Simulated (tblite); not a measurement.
C₇H₁₁N₂P.
SMILES: `Cc1cncpc1N(C)C`

Method: GFN2-xTB as coded in tblite; computed harmonic values from a numerical Hessian at the method's own geometry, unscaled. Errors from tens to a few hundred cm⁻¹ against measured bands are possible.

Harmonic wavenumbers (cm⁻¹): 71.1, 83.7, 139.7, 175.0, 221.1, 221.6, 237.9, 272.6, 307.8, 346.5, 384.6, 435.8, 444.0, 473.1, 521.4, 622.5, 644.5, 752.8, 806.0, 839.3, 873.5, 950.3, 985.4, 1022.1, 1033.5, 1053.4, 1083.9, 1119.0, 1122.0, 1187.3, 1219.5, 1253.0, 1325.5, 1336.7, 1369.4, 1400.3, 1410.3, 1425.2, 1466.0, 1472.0, 1475.1, 1486.5, 1494.1, 1498.4, 1507.3, 1514.9, 2881.1, 2899.3, 2974.1, 2989.9, 2992.7, 3003.6, 3006.1, 3026.1, 3032.3, 3048.2, 3081.9.

A = 1719, B = 1094, C = 714.9 MHz; mass 154.066 u (most abundant isotopes); point group C1, symmetry number 1.

Question: What is the zero-point energy?

Answer: ½Σν̃ = 37010 cm⁻¹ = 105.82 kcal/mol.

Question: Entropy at 200 K, 1 bar (ideal gas, RRHO, classical rotation)?

Answer: Translation 39.05, rotation 28.67, vibration 18.32: S = 86.0 cal/(mol K).

Question: And Cp and H(200 K) − H(0)?

Answer: Cp = 30.98 cal/(mol K), of which vibrations give 23.03 (their classical limit is 57 R = 113.3); H(200 K) − H(0) = 3.76 kcal/mol without the zero-point energy, 2.17 from vibrations.

Question: Blend soft modes into free rotors: weight 1/[1 + (100 cm⁻¹/ν̃)⁴] for the oscillator and the rest for a rotor with moment μB/(μ + B), μ = h/(8π²ν), B = 10⁻⁴⁴ kg m². What vibrational entropy results?

Answer: 17.73 cal/(mol K) in place of 18.32, which changes −T·S at 200 K by +0.12 kcal/mol.

Question: Which modes carry the vibrational entropy at 200 K?

Answer: 71.1 cm⁻¹: 3.34; 83.7 cm⁻¹: 3.03; 139.7 cm⁻¹: 2.06; 175.0 cm⁻¹: 1.66; 221.1 cm⁻¹: 1.26; 221.6 cm⁻¹: 1.26 cal/(mol K); the other 51 give 5.71 together.

Hindered rotation and anharmonicity are outside this model. The structure is chiral; the term R ln 2 for an equal mix with its mirror image is left out.

Conformer computed: `[CH3:1][c:2]1[cH:3][n:4][cH:5][p:6][c:7]1[N:8]([CH3:9])[CH3:10]`: P6–C7–N8–C9 15°.
